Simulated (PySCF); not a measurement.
Gas-phase reaction: 2 CF₃Br + Cl₂ = 2 BrCl + CF₄ + CF₂

Computed with PySCF (xtb for GFN2) and rigid-rotor harmonic-oscillator thermochemistry at 1 bar. † marks an energy on the PBE0/def2-TZVP geometry and frequencies; other levels use their own. MP2 and CCSD(T) freeze the core. All species are closed-shell singlets. B3LYP is the form with VWN-RPA correlation. Br: all electrons, no relativistic terms. MP2 isn't extrapolated to the basis-set limit; its ΔH°(298 K) is 224.8 kJ in def2-SVP and 233.2 kJ in def2-TZVPP. CCSD(T) isn't extrapolated to the basis-set limit; its ΔH°(298 K) is 195.8 kJ in def2-SVP and 204.1 kJ in def2-TZVPP. The harmonic model lacks anharmonicity and excited electronic states, which grow with temperature; levels with a mode under 35 cm⁻¹ are left out.

ΔH° and ΔS° at 298 K: B3LYP/def2-TZVP† 193 kJ, 164 J/K; BLYP/def2-TZVP† 181 kJ, 164 J/K; CCSD(T)/def2-SVP† 196 kJ, 164 J/K; GFN2-xTB 210 kJ, 159 J/K; HF/def2-TZVP† 150 kJ, 164 J/K; MP2/def2-SVP† 225 kJ, 164 J/K.

### Question
With the heat capacities included, give log10 K (1 bar) at 500, 800, 1200, 1600, 2500 K from B3LYP/def2-TZVP†, BLYP/def2-TZVP†, CCSD(T)/def2-SVP†, GFN2-xTB, HF/def2-TZVP†, MP2/def2-SVP†.

### Answer
```tsv
T (K)	B3LYP/def2-TZVP†	BLYP/def2-TZVP†	CCSD(T)/def2-SVP†	GFN2-xTB	HF/def2-TZVP†	MP2/def2-SVP†
500	-11.6	-10.4	-11.9	-13.7	-7.2	-15.0
800	-4.2	-3.4	-4.4	-5.6	-1.4	-6.3
1200	-0.1	0.4	-0.2	-1.2	1.8	-1.5
1600	1.9	2.3	1.8	1.0	3.3	0.8
2500	3.9	4.2	3.9	3.2	4.8	3.3
```
